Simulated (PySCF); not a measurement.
# Zr(NCS)Cl3: computed shieldings and shifts

Zr(NCS)Cl3, CCl3NSZr.

Cartesian coordinates in Å; atom numbers follow the order of the lines, from 1:
```xyz
7

Zr    0.1607   -0.0900   -1.1047
N    -0.1390   -0.0084    0.8866
C    -0.2736    0.0910    2.0840
S    -0.4424    0.2205    3.6340
Cl    2.4551   -0.0826   -1.5153
Cl   -0.8345    1.7726   -2.0740
Cl   -0.8344   -2.0051   -1.9792
```

GIAO calculations in PySCF 2.14 on the PBE0-D3(BJ)/def2-SVP structure: isolated species, scalar relativity only through the core potential, equivalent atoms averaged; basis pcSseg-1 (def2-TZVP on Zr).

Task: Give the isotropic shieldings (ppm) with B3LYP, PBE0.

Result: 
```
             atoms               environment  B3LYP  PBE0
       Cl5/Cl6/Cl7     chlorine bonded to Zr    330   356
                S4        sulfur bonded to C    697   709
                N2  nitrogen bonded to C, Zr   15.1  22.5
                C3     carbon bonded to N, S   26.4  31.8
HOMO–LUMO gap (eV)                         –   4.88  5.26
```

Task: And the chemical shifts, against references computed in the same way?

Result: 
```csv
atoms,"nucleus, reference",B3LYP,PBE0
Cl5/Cl6/Cl7,"³⁵Cl, HCl",601,588
S4,"³³S, CS2",-212,-214
N2,"¹⁵N, NH3",248.4,243.2
C3,"¹³C, TMS",152.9,152.7
```

Task: Which part of the shielding of Cl5/Cl6/Cl7 depends on the functional?

Result: Diamagnetic: B3LYP 1149, PBE0 1149 ppm; paramagnetic: B3LYP -819, PBE0 -793 ppm. The diamagnetic part, set mainly by inner electrons, hardly moves; the paramagnetic part goes with low-lying magnetically allowed excitations and carries the spread.

Zr is described by an effective core potential, so it has no shielding of its own here; spin–orbit effects on the atoms bonded to it, which can be large, are absent, and the values of these neighbours are rough. Experimental scales use liquid or dissolved standards, which lie at an offset from isolated NH3 (liquid NH3: subtract about 20 ppm). Unscaled 15N shifts of sp2 nitrogen come out 20 to 40 ppm too high even then.

Wall-clock times with 7 atoms in the input: B3LYP/pcSseg-1 Zr:def2-TZVP NMR shielding, 23 s; PBE0/pcSseg-1 Zr:def2-TZVP NMR shielding, 35 s. They ran on one thread of AMD EPYC 7B13. Each time covers all that its run computed. The hosts were shared with other jobs.
